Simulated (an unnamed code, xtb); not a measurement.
## CH4FInSi: which of two conformers lies lower

We compare a, `F[SiH2][CH2][In]`, a singlet, with b, `F[SiH2][CH2][In]`, a singlet. Both are isolated molecules in the gas phase, relaxed with BLYP-D3(BJ)/def2-SVP.

a (Å):

```yaml
atoms:
  - { symbol: C, position_ang: [0.1265, 0.2211, 1.3223] }
  - { symbol: F, position_ang: [-1.8403, -1.2516, -0.3049] }
  - { symbol: In, position_ang: [2.3250, 0.3614, 2.1293] }
  - { symbol: Si, position_ang: [-0.2742, -1.2099, 0.2271] }
  - { symbol: H, position_ang: [-0.0465, -2.5069, 0.9537] }
  - { symbol: H, position_ang: [0.5846, -1.1828, -1.0072] }
  - { symbol: H, position_ang: [-0.4978, 0.2193, 2.2445] }
  - { symbol: H, position_ang: [-0.0311, 1.1929, 0.8019] }
```

b (Å):

```xyz
8

C    -1.2784   -0.2486    0.0607
F     1.4575   -0.3895    0.6207
In   -0.6610   -2.1993    1.3349
Si    0.3345    0.6036   -0.1674
H    -1.7528   -0.5958   -0.8804
H     0.4717    1.9340    0.5127
H    -2.0210    0.3228    0.6552
H     0.8359    0.6856   -1.5792
```

Energies in hartree; the thermal terms are from BLYP-D3(BJ)/def2-SVP harmonic frequencies (ideal gas, rigid rotor, one conformer each, 298.15 K, 1 atm) and include the zero-point energy:

|  | a | b |
| --- | --- | --- |
| E, CCSD(T)/def2-SVP | −618.187939 | −618.190493 |
| E, MP2/def2-SVP | −618.131944 | −618.134429 |
| E, MP2/def2-TZVPP | −618.743299 | −618.743649 |
| zero-point energy | 0.043611 | 0.043363 |
| H(298 K) − E | 0.050844 | 0.050570 |
| G(298 K) − E | 0.011117 | 0.011248 |

**Question.** Correct the CCSD(T) difference for the basis set by the MP2 change, then work out ΔE, ΔE₀, ΔH and ΔG for a → b in kJ/mol (1 Eh = 2625.50 kJ/mol) and the equilibrium ratio [b]/[a].

**Answer.** 1. Differences b − a: CCSD(T) −0.002554, MP2 in the small set −0.002485, MP2 in the large set −0.000350 Eh.
2. ΔE = −0.002554 + (−0.000350 − (−0.002485)) = −0.000419 Eh = −1.10 kJ/mol.
3. ΔE₀ = ΔE + ΔZPE = −0.000419 + (−0.000248) Eh = −1.75 kJ/mol.
4. ΔH = ΔE + (−0.000274) Eh = −1.82 kJ/mol.
5. ΔG = ΔE + (+0.000131) Eh = −0.76 kJ/mol, so ΔS = (ΔH − ΔG)/T = −3.6 J/(mol K).
6. kT = 0.9442 mEh, so K = [b]/[a] = exp(−ΔG/kT) = exp(+0.31) ≈ 1.4.

The two are too close for this level to say which is favoured. An error of 4 kJ/mol in ΔG would change K by a factor of 5. Mirror images and further conformers aren't counted.

Other levels gave ΔE = −11.4 (BLYP-D3(BJ)/def2-SVP); −4.1 (HF/def2-SVP); −6.5 (MP2/def2-SVP); −6.7 (CCSD(T)/def2-SVP) kJ/mol. The correlated steps freeze 11 core orbitals; the filled d shell of In is correlated, in a basis made for valence electrons. Atoms past krypton carry core potentials in the def2 sets, without spin–orbit terms. Programs: unnamed code.

The unnamed code was a development build.
